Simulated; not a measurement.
Consider the substitution at a C–Al bond: `B[CH2][AlH2]` + `OC(F)F` → `BCOC(F)F` + `[AlH3]`.

Computed with an electronic-structure code on PBE0-D4/def2-TZVP structures; ΔE is electronic, products minus reactants. CBS: MP2 limit from def2 TZ/QZ plus the TZ coupled-cluster correction, frozen cores. This one scheme is used for every species. DFT in def2-TZVPP. HSE06 is defined as in plane-wave codes. Each species was taken in one conformer, which may not be the lowest.

`B[CH2][AlH2]`:

Cartesian coordinates in Å:
```
B 0.206 1.298 -0.476
C -0.516 0.389 0.488
Al 0.201 -1.409 0.053
H 1.276 1.764 -0.196
H -0.230 1.495 -1.577
H -1.589 0.245 0.322
H -0.254 0.483 1.547
H 1.458 -1.955 0.847
H -0.553 -2.309 -1.009
```

`OC(F)F`:

Cartesian coordinates in Å:
```
O -0.420 0.258 0.971
C -0.134 -0.050 -0.308
F 0.480 -1.255 -0.401
F 0.728 0.843 -0.852
H 0.401 0.271 1.480
H -1.055 -0.067 -0.891
```

`BCOC(F)F`:

```xyz
11

B    -0.873   -1.384   -0.154
C    -0.928    0.130    0.178
O    -0.010    1.001   -0.486
C     1.277    0.819   -0.131
F     1.505    1.277    1.133
F     2.033    1.546   -0.959
H    -1.674   -2.092    0.381
H    -0.096   -1.848   -0.934
H    -1.925    0.474   -0.131
H    -0.911    0.308    1.263
H     1.603   -0.229   -0.159
```

`[AlH3]`:

Z-matrix (Å, degrees):
```
Al
H 1 1.586
H 1 1.586 2 120.0
H 1 1.586 2 120.0 3 -179.9
```

CCSD(T)/CBS gives +1.47 eV.

(1) Another level gave +1.44 eV. Which?
A. HSE06/def2-TZVPP
B. CCSD(T)/def2-TZVPP
C. B97M-V/def2-TZVPP
D. HF/def2-TZVPP

Largest T1 diagnostic among the species: 0.012.

## Answers

(1) B. CCSD(T)/def2-TZVPP 1.44, HSE06 1.49, B97M-V 1.35, HF/def2-TZVPP 1.23 eV.

At CCSD(T), def2-SVP lies −0.14 eV from the extrapolated value and def2-TZVPP −0.03 eV. Leaving LDA and LC-ωPBE aside and taking each functional with its dispersion term where it has one, the values, not all of them listed here, spread over 0.15 eV, from ωB97X-V to PBE-QIDH.

CCSD(T)/CBS has its own doubt, a few kJ/mol and more with outer-core shells, so smaller differences from it don't rank the levels.

Wall-clock times of runs on species here (4 to 11 atoms): CCSD(T)/def2-SVP single point (4 runs), 0.15 to 7.5 s each; PBE0-D4/def2-TZVPP single point (4 runs), 0.35 to 2.2 s each; wB97X-V/def2-TZVPP single point (4 runs), 1.3 to 6.5 s each; B97M-V/def2-TZVPP single point (4 runs), 1 to 8 s each; CCSD(T)/def2-TZVPP single point (4 runs), 0.85 s to 3.4 min each; PBE0-D4/def2-TZVP vibrational analysis (4 runs), 6 s to 2.1 min each. They ran on 2 to 4 threads of Arm Neoverse V2 (where recorded). Some hosts were shared, and the program was a development build.
